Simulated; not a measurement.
Results of a calculation; reference values are marked as such.
Species: neutral tellurium. Configuration: [Kr] 4d10 5s1.5 5p4 6p0.5 (fractional occupations, a model configuration).

Level of theory: scalar-relativistic Kohn-Sham, BP86, spin-polarised, spherical densities, finite nucleus; open shells are filled with parallel spins first (spin-orbit coupling, left out, can overturn this in heavy ions); Fermi nuclear charge, rms radius 4.7423 fm (a radial shooting solver on a logarithmic mesh with Libxc functionals).

Energy parts (eV):
| part | energy |
|---|---|
| total | -184906.846 |
| kinetic | 193722.886 |
| electron-nucleus | -447079.317 |
| Hartree | 73255.646 |
| exchange-correlation | -4806.061 |

Orbitals (lengths in bohr, moments of r in powers of bohr; r(max) is where P^2 peaks; r(90%) holds 90 % of the orbital's charge):
orbital  occ.  eigenvalue (eV)   r(max)  r(90%)      <r^4>
1s up       1        -31636.17  0.01794  0.0500  2.871e-06
1s down     1        -31636.08  0.01794  0.0500  2.871e-06
2s up       1        -4854.387   0.1013   0.185  0.0004925
2s down     1        -4854.349   0.1013   0.185  0.0004925
2p up       3        -4358.383  0.08122   0.170  0.0003554
2p down     3        -4358.323  0.08122   0.170  0.0003554
3s up       1        -968.9231   0.2926   0.473    0.02141
3s down     1        -968.8508   0.2926   0.473    0.02141
3p up       3        -807.6679   0.2862   0.481    0.02254
3p down     3        -807.5882   0.2863   0.481    0.02254
3d up       5        -563.7421   0.2378   0.467    0.01995
3d down     5        -563.6676   0.2378   0.467    0.01994
4s up       1        -167.9596   0.7007    1.10     0.6455
4s down     1        -167.7933   0.7009    1.10     0.6438
4p up       3        -117.9838   0.7377    1.20     0.9082
4p down     3        -117.8033   0.7378    1.20     0.9018
4d up       5         -45.2670   0.8108    1.49      2.187
4d down     5         -44.9442   0.8104    1.48      2.111
5s up       1         -18.8344    1.785    2.99      34.50
5s down   0.5         -17.1780    1.770    3.01      35.40
5p up       3          -9.2544    2.121    3.76      86.54
5p down     1          -7.6436    2.127    3.90      102.0
6p up     0.5          -0.8977    8.973    14.6      19060

The highest occupied level is 6p up at -0.898 eV. The spin density at the nucleus is 30.69 e/bohr^3 (1s -0.12, 2s 0.12, 3s 0.04, 4s 0.15, 5s 30.50). The electron density at the nucleus is 2.351e+05 e/bohr^3 (large components only). Summed over all electrons, <r^2> = 112.4 bohr^2, which gives a Langevin (diamagnetic) susceptibility term of -89 x 10^-6 cm^3/mol. Spin moment in Bohr magnetons: 3. The density falls to 0.001 e/bohr^3 at r = 4.47 bohr.

Timing: the run behind this took 0.4 s of wall time on one thread of Arm Neoverse N1. The host was shared with other jobs, which can slow a run.
